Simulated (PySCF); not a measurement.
C₂H₅NO₂Si, SMILES O=C/N=C/O[SiH3]. Heavy atoms are numbered as in [O:1]=[CH:2]/[N:3]=[CH:4]/[O:5][SiH3:6]. Hydrogens are named by the atom that carries them.

Geometry optimised at r2SCAN-D4/def2-SVP. The structure was generated by enumeration; whether it is a known compound was not checked. Other conformers were not sampled.

Level of theory: ωB97X/def2-TZVP (PySCF).

ESP charges are fitted to the potential on shells at 1.4 to 2.0 van der Waals radii. Atomic charges (e), one atom of each kind:

```csv
atom,Mulliken,meta-Löwdin,IAO,Löwdin,ESP fit
O1,-0.34,-0.43,-0.44,0.08,-0.48
C2 (CH),0.24,0.35,[?],-0.37,0.52
N3,-0.38,-0.38,[?],0.05,-0.60
C4 (CH),0.28,0.31,0.30,-0.30,0.61
O5,-0.35,-0.52,[?],0.14,-0.42
Si6 (SiH3),0.37,0.75,0.88,0.26,0.41
H on C2,0.10,0.09,[?],0.12,0.04
H on C4,0.15,0.13,0.16,0.14,0.06
H on Si6,-0.01,-0.09,-0.13,-0.04,-0.03
```

**Question.** Fill in the missing entries. (Estimate from the structure and the level; the computed values follow.)

**Answer.** 
- C2 (CH), IAO: 0.35
- N3, IAO: -0.42
- O5, IAO: -0.55
- H on C2, IAO: 0.12

Computed Mayer and Wiberg (Löwdin basis) orders of the bonds:
| bond | Mayer | Wiberg |
|---|---|---|
| O1–C2 | 2.02 | 2.74 |
| C2–N3 | 1.08 | 1.50 |
| N3–C4 | 1.67 | 2.09 |
| C4–O5 | 1.23 | 1.82 |
| O5–Si6 | 0.91 | 1.26 |
